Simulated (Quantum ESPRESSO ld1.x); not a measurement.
All-electron atom: Np V in [Hg] 5f3 6p4 7s2 (not the ground configuration). Method: Dirac Kohn-Sham, exchange-only PBE, spin-unpolarised, spherical densities, point nucleus; open shells fill j = l - 1/2 first; computed with ld1.x of Quantum ESPRESSO 7.5.

Normalised radial functions P(r) = r R(r) (large component), r in bohr:

```
   r/bohr * 5d3/2 (the largest magnitude, 1.28, reaches the edge; | marks zero)
 0.002171                             *
 0.002942                             *
 0.004019                             *
 0.005447                             *
 0.007442                             *
  0.01009                             *
  0.01378                             |*
  0.01882                             |*
  0.02551                             | *
  0.03485                             |   *
  0.04724                             |      *
  0.06453                             |         *
  0.08746                             |          *
   0.1195                             |      *
   0.1632                          *  |
   0.2212                *            |
   0.3022               *             |
   0.4096                             *
   0.5596                             |                  *
   0.7584                             |                          *
    1.036                             |                    *
    1.415                             |        *
    1.918                             |  *
    2.621                             *
    3.552                             *
    4.852                             *
    6.576                             *
    8.984                             *
```

5d3/2: eigenvalue -155.14 eV, 2 radial nodes at r = 0.151, 0.413 bohr, <r> = 0.843 bohr, 90 % of the charge inside 1.22 bohr.

The calculation behind this took 0.85 s (wall time) on one thread (processor not recorded).
